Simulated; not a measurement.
Reactions of CH7AlSSi2, SMILES `[SH][Al]1[SiH2]C[SiH2]1`.

Isolated molecules relaxed with PBE0-D4/def2-TZVP; ΔE leaves out vibrations. CBS: MP2 limit from def2 TZ/QZ plus the TZ coupled-cluster correction, frozen cores. This one scheme is used for every species, atoms too. Double bonds are as drawn, so ΔE can hold a change between cis and trans. Open shells (•) are unrestricted, without spin–orbit coupling. Spin–orbit coupling would lower the free atoms: a little for Al, C, S, Si. One conformer a species, not always the lowest.

(1) Order these by ΔE at CCSD(T)/CBS, lowest first. (Estimate.)
A. `[SH][Al]1[SiH2]C[SiH2]1` → Al• + C• + 7 H• + S• + 2 Si•
B. `[SH][Al]1[SiH2]C[SiH2]1` + H₂ → `C1[SiH2][AlH][SiH2]1` + H₂S
C. `[SH][Al]1[SiH2]C[SiH2]1` + `C/C(F)=C\O` → `[F][Al]1[SiH2]C[SiH2]1` + `C/C(S)=C/O`
D. `[SH][Al]1[SiH2]C[SiH2]1` → `[AlH2][C@H]1[SiH2][Si@@H]1S`
E. `[SH][Al]1[SiH2]C[SiH2]1` + H–F → `[F][Al]1[SiH2]C[SiH2]1` + H₂S

Largest T1 diagnostic: 0.018, for Al•.

## Answers

(1) C (-1.19 eV), E (-0.64 eV), B (+1.10 eV), D (+1.19 eV), A (+39.35 eV).

Wall times of runs on species here: PBE0-D4/def2-TZVP relaxation (9 runs), 0.15 s to 1.7 min each. They ran on 2 to 4 threads of Arm Neoverse V1 or Arm Neoverse V2 (where recorded). Some shared hosts; development build.
